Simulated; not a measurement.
The astatine anion At- inside a hard spherical wall (all orbitals vanish at R), configuration held at [Rn] and not refilled when levels cross. Calculated with a radial shooting solver on a logarithmic mesh with Libxc functionals: scalar-relativistic Kohn-Sham, PBE, spin-polarised, spherical densities, finite nucleus; Fermi nuclear charge, rms radius 5.5391 fm. Eigenvalues in eV for spin up, with the zero of energy where the potential of the charges vanishes at infinity; a dash marks a level that is unbound or too diffuse for the functional's potential to be trusted. A positive occupied level is held by the wall or, in an anion where self-interaction has pushed it up, behind a barrier. The pressure on the wall is -dE/dV.

| R (bohr) | E (hartree) | kinetic (hartree) | e(5p) | e(5d) | e(6s) | e(6p) | e(7s, empty) | e(6d, empty) | pressure (GPa) |
|---|---|---|---|---|---|---|---|---|---|
| 20 | -22860.0558 | 26097.360 | -109.43 | -32.230 | -12.168 | -0.043 | 2.295 | 2.909 | < 0.0001 |
| 12 | -22860.0554 | 26097.363 | -109.38 | -32.182 | -12.123 | -0.003 | 3.417 | 5.106 | 0.00481 |
| 10 | -22860.0538 | 26097.374 | -109.26 | -32.060 | -12.011 | 0.097 | 4.181 | 6.252 | 0.0384 |
| 8 | -22860.0443 | 26097.431 | -108.80 | -31.604 | -11.604 | 0.466 | 5.865 | 8.095 | 0.393 |
| 6 | -22859.9707 | 26097.814 | -106.90 | -29.734 | -10.023 | 2.017 | 11.037 | 12.118 | 5.95 |
| 4 | -22859.1244 | 26101.532 | -97.936 | -21.119 | -2.841 | 10.572 | 36.480 | 27.608 | 184 |
| 3.5 | -22858.1700 | 26105.397 | -92.107 | -15.657 | 2.327 | 17.327 | 55.699 | 38.663 | 531 |
| 3 | -22855.9472 | 26114.072 | -82.518 | -6.789 | 12.110 | 30.300 | 90.776 | 58.763 | 1760 |
| 2.5 | -22850.0825 | 26136.224 | -65.233 | 9.414 | 33.775 | 58.701 | 161.09 | 99.379 | 7140 |
| 1.5 | -22760.0830 | 26426.328 | 53.707 | 142.20 | 289.02 | 360.82 | 761.82 | 453.57 | 291000 |

Time and hardware: 10 timed runs behind this took 0.32 to 0.37 s of wall time each (median 0.35 s), on one thread (processor not recorded).
